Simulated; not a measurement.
Computed with an electronic-structure code on PBE0-D4/def2-TZVP structures; ΔE is electronic, products minus reactants. CCSD(T)/CBS is the MP2 limit (def2-TZVPP, def2-QZVPP) plus CCSD(T) − MP2 in def2-TZVPP, frozen cores. This one scheme is used for every species. DFT in def2-TZVPP. One conformer a species, not always the lowest.

`N=[C]([AlH2])[SiH3]` + `OCO` → `OCO[SiH3]` + `N=[CH][AlH2]`  (ligand exchange at the Si–C bond)

```
             level  ΔE (kcal/mol)
           ωB97M-V          -20.1
            r2SCAN          -19.6
              PBE0          -18.3
SCS-MP2/def2-QZVPP          -21.8
```

(1) What does CCSD(T)/CBS give? (Estimate.)

Largest T1 diagnostic among the species: 0.013.

Results:

(1) Computed: -20.0 kcal/mol. The listed levels differ from it by -0.1, 0.4, 1.7, -1.8 kcal/mol.

The D4 term adds +0.8 kcal/mol with B3LYP and +0.4 kcal/mol with PBE0; it sums over pairs of atoms, weighted by their polarisabilities, and B3LYP, whose exchange is more repulsive, gets the larger term. From PBE to PBE0 (25 % exact exchange), in def2-TZVPP and without D4, ΔE moves by −1.8 kcal/mol. In def2-TZVPP, CCSD(T) changes the Hartree–Fock value by +5.9 kcal/mol (the triples alone add +1.1 kcal/mol) and MP2 changes it by +5.4 kcal/mol.

B3LYP here is the variant with VWN-RPA as its local correlation; programs differ in this.

CCSD(T)/CBS has its own doubt, a few kJ/mol and more with outer-core shells, so smaller differences from it don't rank the levels.

Wall times of runs on species here (7 to 10 atoms): PBE0-D4/def2-TZVPP single point (4 runs), 1 to 3.5 s each; wB97M-V/def2-TZVPP single point (4 runs), 3.4 to 14 s each; MP2/def2-QZVPP single point (3 runs), 7.5 to 26 s each; PBE0-D4/def2-TZVP vibrational analysis (3 runs), 42 s to 2.4 min each. They ran on 2 threads of various AMD EPYC and Arm Neoverse processors. The hosts were shared, so the times are rough. The program was a development build.
